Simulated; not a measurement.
Task: The curium ion Cm76+, configuration [Ar] 3d2 (the NIST ground configuration). Calculated with a radial shooting solver on a logarithmic mesh with Libxc functionals: scalar-relativistic Kohn-Sham, r2SCAN, spin-polarised, spherical densities, finite nucleus; open shells are filled with parallel spins first (spin-orbit coupling, left out, can overturn this in heavy ions); meta-GGA in the generalised Kohn-Sham scheme; Fermi nuclear charge, rms radius 5.8153 fm. Some entries of the table are withheld. Estimate them.

orbital,occ.,eigenvalue (hartree),<r> (bohr),<1/r> (bohr^-1)
1s up,1,-4973.407,0.01280,132.6
1s down,1,-4973.405,0.01280,132.6
2s up,1,-1134.227,0.05338,31.51
2s down,1,-1133.526,0.05335,31.53
2p up,3,-970.8127,0.05022,25.68
2p down,3,-970.2018,0.05019,25.70
3s up,1,-438.8847,(1),(2)
3s down,1,-437.9980,(3),(4)
3p up,3,-392.2601,0.1350,10.57
3p down,3,-391.3992,0.1352,10.55
3d up,2,-360.0782,0.1211,9.756
3d down,0,-358.9532,0.1213,9.745

Result: 
(1) 3s up <r> (bohr): 0.1322
(2) 3s up <1/r> (bohr^-1): 12.19
(3) 3s down <r> (bohr): 0.1324
(4) 3s down <1/r> (bohr^-1): 12.17

Run time: the run behind this needed 0.12 s of wall time on one thread (processor not recorded).
